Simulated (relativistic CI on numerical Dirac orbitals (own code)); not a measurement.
These numbers are calculated, not measured: Dirac-Coulomb-Breit CI, KLI orbitals optimised for each configuration, model QED (radiative potential, 1s self-energy scaled to tabulated hydrogen-like ionisation energies up to Z = 110 and extrapolated), unscaled Slater integrals (own radial code, finite nucleus).

The strongest absorption lines from the ground level of an ion, among the configurations computed and to levels below about 769 eV (vacuum wavelength in nm, gf): 2.3078 (0.76), 2.3368 (2.9), 2.8034 (4), 2.8054 (2.9), 2.8073 (6.3), 3.2685 (1.3), 5.4324 (5.8), 5.5251 (2.8).

Task: Which ion is it?
A. Cn XLIV
B. Cn XLVI
C. Cn XLVIII
D. Rf XXXVIII

Result: B. Cn XLVI has 67 electrons and the ground level 4f¹⁴5s²5p⁵ ²P°3/2; the strongest line goes to 4f¹⁴5s²5p⁴5d ²D5/2. The pattern of lines fixes the number of electrons, and along that sequence the line energies rise steadily with the charge (about as its square where n changes within one kind of shell, about linearly where n is kept but much faster in heavy ions where fine structure, which grows about as Z⁴, sets the gap, and irregularly where shells cross), which fixes Z. Configurations outside the model, such as inner-shell arrays, can give stronger lines. At this charge energies of transitions that change n are usually good to better than 1 %, and those within a shell (Δn = 0) to a few per cent.

LS names give the leading component of a level, which can be under half, so a name can repeat, a term be missing and a line seem to break the LS rules.

Time and hardware: the calculation behind this needed 0.94 s of wall time on one thread of Arm Neoverse V2. The host was shared, so the time is rough.
